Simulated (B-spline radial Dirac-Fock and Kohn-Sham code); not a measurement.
Level of theory: a relativistic central-field model (Hartree-Slater potential of the initial state, Latter tail, multipole expansion of the photon field, Dirac-Fock thresholds); a radial B-spline solver. Kinetic energies are from the vacuum level. Open shells are spread statistically over j, without multiplet splitting. Without correlation, outer binding energies are uncertain by a few eV, most for open f shells.

Question: A free atom or ion in its tabulated ground configuration is ionised with 1160 eV photons and gives these photoelectron lines. Identify it and assign the lines.

| kinetic energy (eV) | relative cross section |
| --- | --- |
| 65.25 | 20.5 |
| 125.1 | 34.6 |
| 523.2 | 77.3 |
| 539.0 | 100.0 |
| 641.1 | 1.6 |
| 721.0 | 1.2 |
| 805.2 | 5.7 |
| 925.7 | 6.0 |
| 938.6 | 9.2 |
| 1015.8 | 0.44 |
| 1044.4 | 0.31 |
| 1062.1 | 1.2 |
| 1067.4 | 3.5 |
| 1069.4 | 4.5 |

Answer: Cf⁶⁺, [Rn] 5f6. Binding energies are hν less the kinetic energy: 4d3/2 1094.7 eV, 4d5/2 1034.9 eV, 4f5/2 636.8 eV, 4f7/2 621.0 eV, 5s 518.9 eV, 5p1/2 439.0 eV, 5p3/2 354.8 eV, 5d3/2 234.3 eV, 5d5/2 221.4 eV, 6s 144.2 eV, 6p1/2 115.6 eV, 6p3/2 97.89 eV, 5f5/2 92.61 eV, 5f7/2 90.63 eV.

Run: 7.1 s of CPU time on 1 thread of Neoverse-V1 (shared host), peak memory 0.44 GiB.

Values without a named source are computed, but for edge energies of neutral atoms, which are taken from tables.
